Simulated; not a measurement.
Reactions of CH8GeN2, SMILES `N[CH2][GeH2][NH2]`.

Isolated molecules relaxed with PBE0-D4/def2-TZVP; ΔE leaves out vibrations. CBS: MP2 limit from def2 TZ/QZ plus the TZ coupled-cluster correction, frozen cores. This one scheme is used for every species, atoms too. No spin–orbit coupling; open shells (•) take unrestricted orbitals. Spin–orbit coupling would lower the free atoms: a little for C; clearly for Ge. Bonds to Ge are less sure, by a few kJ/mol each and by 10 to 20 or more in all where they break to atoms, as the def2 sets lack core-valence functions. Scalar relativity is left out up to krypton. Each species was taken in one conformer, which may not be the lowest.

```csv
reaction,CCSD(T)/CBS(def2) (eV)
`N[CH2][GeH2][NH2]` → C• + Ge• + 8 H• + 2 N•,41.01
`N[CH2][GeH2][NH2]` → `[GeH2]` + `NCN`,?
`N[CH2][GeH2][NH2]` → `[NH2][GeH]` + CH₃NH₂,?
`N[CH2][GeH2][NH2]` + H₂ → `N[CH2][GeH3]` + NH₃,-0.20
`N[CH2][GeH2][NH2]` → `[CH2]` (triplet) + `[NH2][GeH2][NH2]`,3.74
`N[CH2][GeH2][NH2]` + H₂O → `N[CH2][GeH2][OH]` + NH₃,-0.26
`N[CH2][GeH2][NH2]` + `N=[C](O)[GeH2][OH]` → `N=[C](O)[GeH2][NH2]` + `N[CH2][GeH2][OH]`,-0.10
`N[CH2][GeH2][NH2]` + `PS` → `NCSP` + `[NH2][GeH3]`,0.10
```

Question: Fill in the missing values. (Estimate.)

Answer: Computed: `N[CH2][GeH2][NH2]` → `[GeH2]` + `NCN`: +2.13 eV; `N[CH2][GeH2][NH2]` → `[NH2][GeH]` + CH₃NH₂: +0.63 eV.

Largest T1 diagnostic: 0.015, for `[NH2][GeH]`.

Wall times of runs on species here (2 to 12 atoms): PBE0-D4/def2-TZVP relaxation (17 runs), 0.15 s to 1.8 min each; PBE0-D4/def2-TZVP vibrational analysis (14 runs), 0.15 s to 3.3 min each. They ran on 2 to 4 threads of various AMD EPYC, Arm Neoverse and Intel Xeon processors (where recorded). Some hosts were shared, so the times are rough. The program was a development build.
